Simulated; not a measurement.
At3+, configuration [Hg] 6p1.75 7s0.25 (fractional occupations, a model configuration). Method: scalar-relativistic Kohn-Sham, LDA (Slater exchange, Perdew-Wang correlation), spin-polarised, spherical densities, point nucleus; open shells are filled with parallel spins first (spin-orbit coupling, left out, can overturn this in heavy ions); computed with a radial shooting solver on a logarithmic mesh with Libxc functionals.

Unscreened Slater integrals over Kohn-Sham orbitals (hartree). They are taken over the spin-up orbitals.

integral      value
F0(7s,7s)   0.23144
F0(7s,6p)   0.27419
G1(7s,6p)  0.034596
F0(7s,6s)   0.28350
G0(7s,6s)  0.016891
F0(7s,5d)   0.30064
G2(7s,5d)  0.017199
F0(6p,6p)   0.40166
F2(6p,6p)   0.22153
F0(6p,6s)   0.43649
G1(6p,6s)   0.27580
F0(6p,5d)   0.48753
F2(6p,5d)   0.16414
G1(6p,5d)  0.058485
G3(6p,5d)  0.052481
F0(6s,6s)   0.48789
F0(6s,5d)   0.57282
G2(6s,5d)   0.11422
F0(5d,5d)   0.80740
F2(5d,5d)   0.42556
F4(5d,5d)   0.28654

Derived for the open shells (J is the average intra-shell exchange parameter used in DFT+U). 6p: J = F2/5 = 0.04431 hartree.

The calculation behind this took 0.32 s of wall time on one thread (processor not recorded).
